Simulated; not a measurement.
An input meant for `O=P(O)(O)c1ccc(-c2ccc(-c3ccccc3)cc2)cc1` (charge 0, singlet; atoms displaced at random, 0.08 Å in each coordinate).

```yaml
crystal:
  periodic: [false, false, false]
  atoms:
    - {symbol: O, position_ang: [6.645516, -0.919011, -2.232009]}
    - {symbol: P, position_ang: [6.309448, -0.219020, -0.973429]}
    - {symbol: O, position_ang: [6.976796, -0.944214, 0.342386]}
    - {symbol: O, position_ang: [6.671346, 1.301943, -0.868842]}
    - {symbol: C, position_ang: [4.607357, -0.260457, -0.872010]}
    - {symbol: C, position_ang: [3.675332, -0.810924, -1.796909]}
    - {symbol: C, position_ang: [2.221078, -0.530800, -1.484877]}
    - {symbol: C, position_ang: [1.825857, -0.084418, -0.280839]}
    - {symbol: C, position_ang: [0.250469, 0.105320, -0.178324]}
    - {symbol: C, position_ang: [-0.316594, -0.103743, 1.218965]}
    - {symbol: C, position_ang: [-1.700581, -0.116407, 1.207685]}
    - {symbol: C, position_ang: [-2.439792, -0.013877, 0.375118]}
    - {symbol: C, position_ang: [-3.986843, 0.073137, 0.597406]}
    - {symbol: C, position_ang: [-4.968171, -0.485601, -0.431602]}
    - {symbol: C, position_ang: [-6.155938, -0.398746, -0.275604]}
    - {symbol: C, position_ang: [-6.780391, 0.292237, 0.834849]}
    - {symbol: C, position_ang: [-5.906764, 0.695097, 1.828487]}
    - {symbol: C, position_ang: [-4.476964, 0.685646, 1.706494]}
    - {symbol: C, position_ang: [-2.065236, 0.099737, -1.029820]}
    - {symbol: C, position_ang: [-0.619245, 0.094577, -1.238554]}
    - {symbol: C, position_ang: [2.728068, 0.404175, 0.663676]}
    - {symbol: C, position_ang: [3.983677, 0.448305, 0.454793]}
    - {symbol: H, position_ang: [7.191821, -1.778760, 0.189237]}
    - {symbol: H, position_ang: [7.733380, 1.593643, -0.789969]}
    - {symbol: H, position_ang: [4.178402, -1.176239, -2.657012]}
    - {symbol: H, position_ang: [1.520699, -1.232560, -2.192562]}
    - {symbol: H, position_ang: [0.291490, -0.329132, 2.055631]}
    - {symbol: H, position_ang: [-2.168835, -0.147518, 2.346321]}
    - {symbol: H, position_ang: [-4.569940, -0.987929, -1.321965]}
    - {symbol: H, position_ang: [-6.925706, -0.775358, -0.862143]}
    - {symbol: H, position_ang: [-7.771356, 0.334348, 1.021745]}
    - {symbol: H, position_ang: [-6.304661, 1.192586, 2.878910]}
    - {symbol: H, position_ang: [-3.889762, 1.230339, 2.444920]}
    - {symbol: H, position_ang: [-2.718863, 0.321788, -1.921974]}
    - {symbol: H, position_ang: [-0.319055, 0.292433, -2.176038]}
    - {symbol: H, position_ang: [2.197290, 1.043754, 1.461539]}
    - {symbol: H, position_ang: [4.703253, 1.031472, 1.112510]}
basis:
  gaussian: {orbitals: cc-pVTZ-DK, fitting: {mean_field: def2-universal-jkfit}}
total_charge: -3
magnetization: {spin_polarized: true, initial_magnetization: 1}
hamiltonian: {xc: {name: HSE06}}
scf: {omitted_lower_state_checks: [starts]}
```

```sh
$ dft run in.yaml --threads 2 --pin off --events-out ev --progress --plain --max-ram 32768MiB --backend cuda --devices 0, --max-vram 18GiB
```

Output, abridged:

```
Functional definition: HSE06
1979 factors; integrals over basis functions are off by at most 9.8e-1 eV
1979 factors; integrals over basis functions are off by at most 1.8e-7 eV
mean field evaluation 1: about -34290.4898 eV, gradient 8.5e1 eV
mean field evaluation 2: about -32079.7149 eV, gradient 4.0e2 eV
mean field evaluation 4: about -34260.6280 eV, gradient 8.4e1 eV
mean field evaluation 8: about -34334.0610 eV, gradient 7.6e0 eV
mean field evaluation 16: about -34334.4741 eV, gradient 7.4e-1 eV
mean field -34334.60538636 eV, -1261.7734751174 hartree, gradient 1.7e-5 eV, S^2 1.323874; 0 other end points of the search recorded, 0 dependent functions left out
reference -34334.60546881 eV, -1261.7734781473 hartree; 83, 82 occupied and 791, 792 virtual orbitals, 1979 factors
Total energy: -34334.60546881 eV, -1261.7734781473 hartree
Relativity: scalar
Checks for a lower state left out: starts
```

In this input the charge is far from what the species holds (-3 typed, 0 meant). The run converged. The result belongs to that input, not to the species as meant.

DK, ANO-RCC and x2c sets are all-electron and run with scalar relativity unless a key says otherwise. HSE06 is defined as in plane-wave codes, on full-range PBE exchange. A multiply charged anion in the gas phase is held together partly by the finite basis. The highest occupied level of an anion often lies above zero with these methods, and sets without diffuse functions describe the outer electron poorly. The charge -3 doublet is spin-contaminated (final ⟨S²⟩ up to 1.32, 0.75 for a pure state).

Run time: the run behind this (37 atoms in its input) took 16 s of wall time on one NVIDIA H100 GPU, with 2 threads of AMD EPYC 7R13. The host and GPU were shared, so the time is rough. The program was a development build.
